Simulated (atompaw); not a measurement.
## Logarithmic derivatives: boron (B), PAW (atompaw)

boron, PAW, made with atompaw 4.2.0.5 (PBEsol, non-relativistic). Core [He], reference 2s2 2p1. Waves: 2s (bound): rc 3.00 bohr; 2s channel at 4.6 Ry: rc 1.60 bohr; 2p (bound): rc 3.00 bohr; 2p channel at 1.25 Ry: rc 3.00 bohr; 3d channel at -0.15 Ry: rc 2.70 bohr; 3d channel at 1.6 Ry: rc 2.70 bohr. Local part: troulliermartins scheme with l = 3 at 0 Ry, radius 2.80 bohr. Core correction: smooth core density matched at 1.60 bohr. Augmentation charge: sinc compensation charge, radius 2.85 bohr; PAW radius 3.00 bohr; waves and projectors: custom polynom vanderbiltortho.

The phase is arctan(r·u′/u) with u = r·R(r), unwrapped; energies in Ry, scanned from -3 to 5 Ry. A pole is an energy at which the radial function vanishes at the test radius. The pseudo phase is shifted by a multiple of π to meet the all-electron one at the reference energy, and phase errors are pseudo minus all-electron; the curves can meet again beyond the range given. Levels narrower than the energy grid can be missing from the lists of poles.

```tsv
channel	radius (bohr)	reference energy (Ry)	poles, all-electron	poles, pseudo	unbroken range about the reference energy with phases within 0.05 rad	phase error 1 Ry above the reference energy (rad)
s	3.02	-0.69	-0.38, 3.74	-0.40, 2.98, 4.11	below 0.1	-0.084
p	3.02	-0.26	0.10, 3.53	0.10, 3.85	below 4.2	+0.001
d	3.02	-0.15	2.27	2.27	below 3.9	+0.000
```

Phases in the d channel:

| E (Ry) | all-electron | pseudo |
| --- | --- | --- |
| -3.00 | 1.389 | 1.389 |
| -2.76 | 1.382 | 1.383 |
| -2.52 | 1.375 | 1.375 |
| -2.28 | 1.366 | 1.366 |
| -2.04 | 1.356 | 1.356 |
| -1.80 | 1.345 | 1.345 |
| -1.56 | 1.331 | 1.332 |
| -1.32 | 1.316 | 1.316 |
| -1.08 | 1.296 | 1.296 |
| -0.84 | 1.272 | 1.272 |
| -0.60 | 1.241 | 1.241 |
| -0.36 | 1.199 | 1.199 |
| -0.12 | 1.140 | 1.140 |
| 0.12 | 1.047 | 1.047 |
| 0.36 | 0.887 | 0.887 |
| 0.60 | 0.563 | 0.564 |
| 0.84 | -0.094 | -0.093 |
| 1.08 | -0.798 | -0.798 |
| 1.32 | -1.162 | -1.162 |
| 1.56 | -1.342 | -1.342 |
| 1.80 | -1.447 | -1.447 |
| 2.04 | -1.518 | -1.518 |
| 2.28 | -1.572 | -1.572 |
| 2.52 | -1.618 | -1.618 |
| 2.76 | -1.662 | -1.661 |
| 3.00 | -1.708 | -1.706 |
| 3.24 | -1.763 | -1.759 |
| 3.48 | -1.836 | -1.827 |
| 3.72 | -1.948 | -1.928 |
| 3.96 | -2.160 | -2.106 |
| 4.20 | -2.663 | -2.489 |
| 4.44 | -3.574 | -3.284 |
| 4.68 | -4.123 | -3.962 |
| 4.92 | -4.350 | -4.261 |

The atompaw run behind this took 0.37 s of wall time on one thread (processor not recorded).
